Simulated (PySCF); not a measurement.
# Electron correlation in No⁸⁹⁺ (nobelium, charge +89)

[Ne] 3s2 3p1, 2P determinant. All numbers are calculated (PySCF 2.14, no relativity, point nucleus, in an uncontracted even-tempered set (16 s from 35 bohr⁻², ratio 2.5; 10 p from 45 bohr⁻², ratio 2.5; 4 d from 170 bohr⁻², ratio 2.7; 4 f from 250 bohr⁻², ratio 2.7)). Frozen: 1s2; 11 electrons correlated; the 17 highest virtual orbitals of each spin left out.

MP2 pair energies summed by pair of shells (mhartree):

```csv
pair,energy,share (%)
2p-2p,-204.20,36.2
3s-3s,-155.92,27.7
2s-2p,-57.14,10.1
2p-3s,-50.18,8.9
3s-3p,-47.27,8.4
2p-3p,-24.46,4.3
2s-2s,-10.70,1.9
2s-3s,-9.06,1.6
2s-3p,-5.00,0.9
```

Total MP2 correlation energy: -563.92 mhartree.

At this charge a non-relativistic calculation is a model, useful for the Z dependence of the correlation energy.
